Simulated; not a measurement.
Born–Oppenheimer molecular dynamics of CHAlFN (5 atoms, charge 0, multiplicity 1). It starts from a relaxed structure.

Method: UHF/def2-SVP.

| Item | Value |
| --- | --- |
| ensemble | NVT, Langevin thermostat |
| time step | 0.5 fs |
| steps asked | 150 |
| set temperature | 500 K |
| friction | 0.05 /fs |
| seed | 856499 |

Frames 1 fs apart, positions in Å, forces in eV/Å.

Velocities at 10.0 fs (Å/ps):

```
N -1.58 0.92 -6.85
C 3.79 0.62 -1.37
Al 1.96 2.33 -3.31
F -3.03 -2.39 2.73
H -7.52 -20.00 12.99
```

```xyz
5
Properties=species:S:1:pos:R:3:forces:R:3 time_fs=10.0 energy_less_start_eV=0.157 T=201
N 1.996 -0.955 0.844 -3.29 1.67 -1.81
C 1.049 -0.478 0.354 4.38 -2.06 2.34
Al -0.568 0.276 -0.235 -1.60 0.59 0.84
F -0.872 0.094 -1.814 -0.15 0.01 -0.94
H -1.690 0.898 0.734 0.66 -0.21 -0.43
5
Properties=species:S:1:pos:R:3:forces:R:3 time_fs=11.0 energy_less_start_eV=0.128 T=240
N 1.994 -0.957 0.837 -2.27 1.17 -1.27
C 1.054 -0.479 0.355 3.26 -1.50 1.75
Al -0.566 0.279 -0.237 -1.55 0.52 1.08
F -0.876 0.092 -1.812 -0.17 0.02 -1.04
H -1.696 0.879 0.748 0.73 -0.21 -0.51
5
Properties=species:S:1:pos:R:3:forces:R:3 time_fs=12.0 energy_less_start_eV=0.091 T=346
N 1.990 -0.958 0.831 -0.42 0.24 -0.31
C 1.064 -0.482 0.361 1.22 -0.47 0.69
Al -0.564 0.280 -0.239 -1.34 0.38 1.26
F -0.879 0.089 -1.811 -0.18 0.03 -1.08
H -1.688 0.860 0.765 0.71 -0.18 -0.55
5
Properties=species:S:1:pos:R:3:forces:R:3 time_fs=13.0 energy_less_start_eV=0.093 T=446
N 1.987 -0.959 0.826 1.99 -1.01 0.91
C 1.076 -0.488 0.368 -1.41 0.89 -0.65
Al -0.562 0.282 -0.241 -1.02 0.17 1.30
F -0.881 0.087 -1.812 -0.17 0.05 -1.02
H -1.670 0.839 0.781 0.62 -0.11 -0.53
5
Properties=species:S:1:pos:R:3:forces:R:3 time_fs=14.0 energy_less_start_eV=0.143 T=308
N 1.987 -0.961 0.821 4.30 -2.22 2.05
C 1.088 -0.493 0.374 -3.94 2.21 -1.91
Al -0.559 0.284 -0.241 -0.73 -0.04 1.23
F -0.884 0.085 -1.815 -0.14 0.08 -0.87
H -1.650 0.821 0.796 0.51 -0.04 -0.50
5
Properties=species:S:1:pos:R:3:forces:R:3 time_fs=15.0 energy_less_start_eV=0.201 T=400
N 1.989 -0.965 0.815 5.91 -3.06 2.82
C 1.098 -0.500 0.378 -5.69 3.14 -2.76
Al -0.556 0.287 -0.239 -0.50 -0.25 1.02
F -0.886 0.080 -1.817 -0.10 0.12 -0.66
H -1.631 0.803 0.807 0.38 0.05 -0.42
5
Properties=species:S:1:pos:R:3:forces:R:3 time_fs=16.0 energy_less_start_eV=0.186 T=485
N 1.997 -0.973 0.810 5.71 -2.95 2.68
C 1.101 -0.508 0.380 -5.52 3.06 -2.65
Al -0.554 0.287 -0.237 -0.35 -0.43 0.66
F -0.889 0.074 -1.819 -0.05 0.17 -0.39
H -1.611 0.787 0.811 0.21 0.15 -0.29
5
Properties=species:S:1:pos:R:3:forces:R:3 time_fs=17.0 energy_less_start_eV=0.113 T=454
N 2.007 -0.983 0.807 3.80 -1.96 1.74
C 1.098 -0.514 0.377 -3.56 2.05 -1.72
Al -0.554 0.288 -0.233 -0.19 -0.59 0.20
F -0.892 0.068 -1.822 -0.02 0.22 -0.15
H -1.582 0.778 0.816 -0.04 0.28 -0.08
5
Properties=species:S:1:pos:R:3:forces:R:3 time_fs=18.0 energy_less_start_eV=0.065 T=446
N 2.017 -0.993 0.807 1.61 -0.83 0.70
C 1.093 -0.517 0.375 -1.31 0.89 -0.66
Al -0.555 0.288 -0.229 -0.14 -0.67 -0.21
F -0.893 0.060 -1.825 0.02 0.27 0.13
H -1.567 0.782 0.817 -0.18 0.35 0.04
5
Properties=species:S:1:pos:R:3:forces:R:3 time_fs=19.0 energy_less_start_eV=0.063 T=539
N 2.026 -1.004 0.805 -0.36 0.18 -0.20
C 1.085 -0.520 0.376 0.73 -0.15 0.26
Al -0.557 0.290 -0.224 -0.13 -0.76 -0.64
F -0.895 0.052 -1.829 0.07 0.32 0.43
H -1.555 0.789 0.818 -0.31 0.41 0.14
5
Properties=species:S:1:pos:R:3:forces:R:3 time_fs=20.0 energy_less_start_eV=0.104 T=546
N 2.035 -1.013 0.801 -2.35 1.18 -1.06
C 1.075 -0.524 0.375 2.82 -1.20 1.16
Al -0.559 0.293 -0.220 -0.20 -0.80 -0.99
F -0.896 0.044 -1.831 0.11 0.37 0.69
H -1.543 0.802 0.822 -0.39 0.45 0.20
5
Properties=species:S:1:pos:R:3:forces:R:3 time_fs=21.0 energy_less_start_eV=0.175 T=462
N 2.043 -1.022 0.797 -4.03 2.01 -1.75
C 1.064 -0.528 0.375 4.60 -2.07 1.88
Al -0.560 0.297 -0.216 -0.37 -0.80 -1.23
F -0.899 0.036 -1.835 0.15 0.42 0.94
H -1.542 0.819 0.825 -0.36 0.44 0.16
```

Of the whole run (75 fs, mean temperature of the second half 487 K): A run of 0.075 ps of so small a system gives no equilibrium averages.

Run time: 100 s on 1 thread of Arm Neoverse V2 (shared host), peak memory 0.23 GiB.
